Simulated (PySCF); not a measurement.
Species: Zr(NH2)2(OMe)2, C2H10N2O2Zr (singlet state).
Bonds: Zr1–N2, Zr1–N5, Zr1–O8, Zr1–O13, O8–C9, O13–C14. Hydrogens: H3, H4 on N2; H6, H7 on N5; H10, H11, H12 on C9; H15, H16, H17 on C14.

Theory: PySCF, PBE0-D3(BJ)/def2-SVP geometry optimisation, gas phase, def2 core potentials past Kr.

Q: How far are the bound atoms from Zr1?

A: 4 atoms: O8 1.934 Å, O13 1.934 Å, N2 2.048 Å, N5 2.051 Å. The nearest atom not counted as bound is H7, at 2.77 Å (others tie with it).

Q: List the angles at Zr1.

A: 
```tsv
angle	degrees	distance of the outer atoms (Å)
N2–Zr1–O13	114.5	3.35
N5–Zr1–O8	113.2	3.33
O8–Zr1–O13	112.0	3.21
N2–Zr1–N5	106.6	3.29
N5–Zr1–O13	105.4	3.17
N2–Zr1–O8	105.1	3.16
```

Q: What is the shape at Zr1?

A: Distorted tetrahedral: angles from 105.1° to 114.5°; τ4 = (360° − α − β)/141° = 0.94 with α and β the two widest (0 for a square, 1 for a tetrahedron).

Q: What are the other bond lengths?

A: N2–H3 and 3 like bonds 1.018 Å; O8–C9, O13–C14 1.380 Å; C9–H10 and 5 like bonds 1.106 Å.

Q: Give some angles away from the centre.

A: Zr1–O8–C9 166.0°, Zr1–O13–C14 170.6°.

Q: What are the rotational constants (commonest isotopes, rigid rotor)?

A: A = 1777, B = 1210, C = 998.8 MHz: an asymmetric top.

Charge 0, singlet. Whether it is a minimum is left open (no frequencies).

The run took 21 min wall on one thread of an AMD EPYC, no GPU, shared host, and the process peaked at 0.68 GiB of memory. These figures are those of the optimisation.
